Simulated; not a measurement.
Consider the cleavage of the P–Si bond: `[OH][AlH][SiH2]P` + `C1N[SiH2]1` → `PN1C[SiH2]1` + `[OH][AlH][SiH3]`.

Isolated molecules relaxed with PBE0-D4/def2-TZVP; ΔE leaves out vibrations. CCSD(T)/CBS is the MP2 limit (def2-TZVPP, def2-QZVPP) plus CCSD(T) − MP2 in def2-TZVPP, frozen cores. Functionals use def2-TZVPP. One conformer a species, not always the lowest.

CCSD(T)/CBS gives +6.9 kcal/mol.

Q: Another level gave +8.2 kcal/mol. Which?
A. LDA (SPW92)/def2-TZVPP
B. ωB97M-V/def2-TZVPP
C. PBE/def2-TZVPP
D. HF/def2-TZVPP

A: A. LDA (SPW92) 8.2, ωB97M-V 5.8, PBE 9.5, HF/def2-TZVPP 2.1 kcal/mol.

Q: What do rigid-rotor, harmonic-oscillator terms from PBE0-D4/def2-TZVP frequencies (298.15 K, 1 bar) make of the CCSD(T)/CBS value? (Estimate.)

A: Computed: ΔZPE = -1.5 kcal/mol, ΔH = +5.3 kcal/mol, ΔS = -1 J/(mol·K), ΔG = +5.4 kcal/mol. Modes under 50 cm⁻¹ make the entropy rough.

Largest T1 diagnostic among the species: 0.014.

From BLYP to BHLYP (50 % exact exchange), in def2-TZVPP and without D4, ΔE moves by −2.1 kcal/mol. In def2-TZVPP, CCSD(T) changes the Hartree–Fock value by +4.4 kcal/mol (the triples alone add +0.7 kcal/mol) and MP2 changes it by +3.7 kcal/mol.

CCSD(T)/CBS has its own doubt, a few kJ/mol and more with outer-core shells, so smaller differences from it don't rank the levels.

Wall times of runs on species here (8 to 10 atoms): PBE0-D4/def2-TZVPP single point (4 runs), 2.4 to 5 s each; wB97M-V/def2-TZVPP single point (4 runs), 8 to 19 s each; PBE0-D4/def2-TZVP relaxation (4 runs), 18 s to 2.6 min each; PBE0-D4/def2-TZVP vibrational analysis (4 runs), 72 s to 3.2 min each. They ran on 2 threads of Arm Neoverse V1. The hosts were shared, and the program was a development build.
